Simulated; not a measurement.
Geometry optimisation, RKS PBE0-D4/def2-SVP.

Input:

```yaml
crystal:
  periodic: [false, false, false]
  atoms:
    - { symbol: C, position_ang: [-0.93165, 1.34136, -0.69247] }
    - { symbol: Si, position_ang: [0.10608, -0.16697, -0.34321] }
    - { symbol: C, position_ang: [0.81615, -1.15997, 1.06537] }
    - { symbol: F, position_ang: [0.53167, -0.83419, -1.7158] }
    - { symbol: H, position_ang: [-1.82365, 1.06459, -1.26553] }
    - { symbol: H, position_ang: [-1.2622, 1.86676, 0.2044] }
    - { symbol: H, position_ang: [-0.37258, 2.05289, -1.31076] }
    - { symbol: H, position_ang: [0.56607, -0.76757, 2.05179] }
    - { symbol: H, position_ang: [1.90846, -1.20143, 0.98923] }
    - { symbol: H, position_ang: [0.46164, -2.19547, 1.01698] }
total_charge: 1
basis:
  gaussian: { orbitals: def2-SVP }
hamiltonian:
  xc: pbe0
  dispersion: d4
relax:
  f_tol: 0.015
  max_steps: 40
```

Run as:

```bash
$ dft run input.yaml --threads 1 --pin off --max-ram 2048MiB --backend cpu --events-out ev --progress --plain --runs-dir out
```

Question: Where does it end, and by what steps?

Answer: The forces met the threshold. Limits of this set-up: the dipole of an ion depends on the origin. After 5 steps the energy has fallen by 0.148 eV; H6 moved furthest, 0.25 Å.

| step | energy less start (eV) | largest force component (eV/Å) | accepted |
| --- | --- | --- | --- |
| 0 | 0.0000 | 0.759 | yes |
| 1 | -0.1191 | 0.390 | yes |
| 2 | -0.1437 | 0.100 | yes |
| 3 | -0.1469 | 0.065 | yes |
| 4 | -0.1479 | 0.034 | yes |
| 5 | -0.1480 | 0.003 | yes |

```xyz
10
Properties=species:S:1:pos:R:3
C -0.880 1.269 -0.625
Si 0.139 -0.219 -0.450
C 0.757 -1.075 1.022
F 0.564 -0.886 -1.822
H -1.798 1.016 -1.186
H -1.147 1.704 0.349
H -0.334 2.014 -1.232
H 0.437 -0.583 1.952
H 1.861 -1.117 0.981
H 0.401 -2.122 1.010
```

Whether the end is a true minimum wasn't checked by a vibrational analysis.

Run time: 22 s on 1 thread of Arm Neoverse V1, on a shared host, peak memory 0.17 GiB.
